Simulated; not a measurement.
Yb4+, configuration [Xe] 4f11.5 6s0.5 (fractional occupations, a model configuration).

Calculated with a radial shooting solver on a logarithmic mesh with Libxc functionals: Dirac Kohn-Sham, LDA (Slater exchange, VWN5 correlation), spin-unpolarised, spherical densities, finite nucleus; open shells fill j = l - 1/2 first; Fermi nuclear charge, rms radius 5.3108 fm.

Energy parts (eV):
| part | energy |
|---|---|
| total | -382642.56 |
| kinetic | 424898.47 |
| electron-nucleus | -946338.29 |
| Hartree | 146513.09 |
| exchange-correlation | -7715.84 |

Orbitals (lengths in bohr, moments of r in powers of bohr; r(90%) holds 90 % of the orbital's charge):
orbital	occ.	eigenvalue (eV)	<r>	r(90%)	small-component weight
1s1/2	2	-61157.56	0.01968	0.0357	6.89e-02
2s1/2	2	-10409.48	0.08281	0.129	1.55e-02
2p1/2	2	-9936.439	0.06875	0.114	1.55e-02
2p3/2	4	-8890.789	0.07625	0.124	1.42e-02
3s1/2	2	-2396.143	0.2165	0.318	5.01e-03
3p1/2	2	-2186.567	0.2062	0.310	4.96e-03
3p3/2	4	-1964.766	0.2203	0.330	4.58e-03
3d3/2	4	-1606.105	0.1936	0.302	4.46e-03
3d5/2	6	-1557.618	0.1980	0.307	4.36e-03
4s1/2	2	-521.6613	0.4869	0.700	1.64e-03
4p1/2	2	-436.7278	0.4941	0.720	1.55e-03
4p3/2	4	-385.8848	0.5262	0.766	1.41e-03
4d3/2	4	-245.6148	0.5491	0.825	1.22e-03
4d5/2	6	-236.2792	0.5602	0.841	1.18e-03
4f5/2	6	-64.2259	0.6782	1.13	7.94e-04
4f7/2	5.5	-62.7082	0.6879	1.15	7.77e-04
5s1/2	2	-107.6683	1.152	1.65	3.67e-04
5p1/2	2	-82.7336	1.264	1.83	3.04e-04
5p3/2	4	-75.1214	1.351	1.96	2.68e-04
5d3/2	0	-41.6578	1.771	2.64	1.54e-04
5d5/2	0	-40.8317	1.805	2.69	1.49e-04
6s1/2	0.5	-36.0941	2.607	3.67	8.82e-05
6p1/2	0	-29.4278	2.936	4.15	7.26e-05
6p3/2	0	-27.8862	3.082	4.35	6.77e-05

The highest occupied level is 6s1/2 at -36.094 eV. The configuration is held as typed, so some empty levels lie below it. The electron density at the nucleus is 1.023e+06 e/bohr^3. Summed over all electrons, <r^2> = 32.24 bohr^2, which gives a Langevin (diamagnetic) susceptibility term of -25.5 x 10^-6 cm^3/mol. The density falls to 0.001 e/bohr^3 at r = 3.41 bohr.

Run on one thread of a shared host, so times are rough (Arm Neoverse N1): 0.23 s of CPU time, 0.23 s wall, 15 iterations on 2228 mesh points.
